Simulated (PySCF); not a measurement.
**How methods differ on the interval between two levels of At²⁺**

At²⁺ [Xe] 4f14 5d10 6s2 6p3 [4S3/2, M_J = 3/2] → At²⁺ [Xe] 4f14 5d10 6s1 6p4 [4P5/2, M_J = 5/2], as a difference of total energies. All numbers are calculated (PySCF 2.14, the two-component X2C-1e Hamiltonian, in x2c-TZVPall-2c). Correlated levels: [Kr] 4d10 4f14 frozen; the 24 highest virtual spinors dropped. "Screened" scales the spin-orbit matrix elements by Boettger's factors to mimic the two-electron term; Breit and QED terms are absent.

```tsv
method	interval between two levels (cm⁻¹)
GHF (screened spin-orbit)	109860
GMP2 (screened spin-orbit)	111550
```

The labels give the starting determinants; with spin-orbit coupling the two ends relaxed to ⟨J²⟩ = 3.77, ⟨L²⟩ = 1.43, ⟨S²⟩ = 2.64 and ⟨J²⟩ = 8.77, ⟨L²⟩ = 2.61, ⟨S²⟩ = 3.72.
